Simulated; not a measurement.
## A correction line for wB97M-V/def2-TZVPP: vertical ionisation energy

The vertical ionisation energy (cation less neutral) in eV of 6 molecular compounds of Zr: x at wB97M-V/def2-TZVPP, y at CCSD(T)/def2-TZVPP. Shapes, held fixed at every level: PBE0-D4/def2-TZVP. Flexible molecules stand in one conformer, not always the lowest. Programs: an electronic-structure code.

| molecule | x (eV) | y (eV) |
| --- | --- | --- |
| C2H9IN2OZr (SMILES C[N](C)[Zr]([NH2])([OH])[I]) | 8.34 | 8.34 |
| C3H9Cl2NOZr (SMILES CC[N](C)[Zr]([OH])([Cl])[Cl]) | 8.72 | 8.78 |
| C2H6F2INZr (SMILES C[N](C)[Zr]([F])([F])[I]) | 9.04 | 9.05 |
| Zr(SeH)3F | 9.40 | 9.33 |
| C2H8ClNO2Zr (SMILES C[O][Zr]([NH2])([Cl])[O]C) | 9.42 | ? |
| ZrI4 (SMILES [I][Zr]([I])([I])[I]) | 9.80 | 9.65 |

Question: Fit y = c + s·x to the known rows and predict y for C2H8ClNO2Zr.

Answer: 
1. Means of the 5 rows: x = 9.0600, y = 9.030.
2. Σ(Δx)² = 1.2976, Σ(Δx·Δy) = 1.1422, so the slope is 1.1422/1.2976 = 0.88024.
3. Intercept: 9.030 − (0.88024) × 9.0600 = 1.055. The largest residual of the fit is 0.056.
4. C2H8ClNO2Zr: 1.055 + 0.88024 × 9.42 = 9.35 eV.

CCSD(T)/def2-TZVPP gives 9.31 eV, so the prediction is off by +0.04 eV, within the largest residual. Uncorrected, wB97M-V/def2-TZVPP misses C2H8ClNO2Zr by +0.11 eV, and the other rows by 0.06 on average. The line removes about 65 % of this miss. Left out in turn, the other rows are missed by 0.07 eV on average, worse than no correction. Cations run unrestricted. For atoms past krypton def2 sets carry core potentials with scalar relativity. Relativity is left out for Se. Outer-core shells of I, Se, Zr are correlated, in sets that cover them unevenly.

Wall times with 5 to 17 atoms in the input: wB97M-V/def2-TZVPP single point (6 runs), 5.5 to 18 s each; CCSD(T)/def2-TZVPP single point (6 runs), 11 to 50 s each. They ran on one NVIDIA H100 GPU, with 2 to 4 threads of AMD EPYC 7R13 (where recorded). The times give a sense of scale, and aren't a controlled comparison. Some hosts and some GPUs were shared, and the program was a development build.
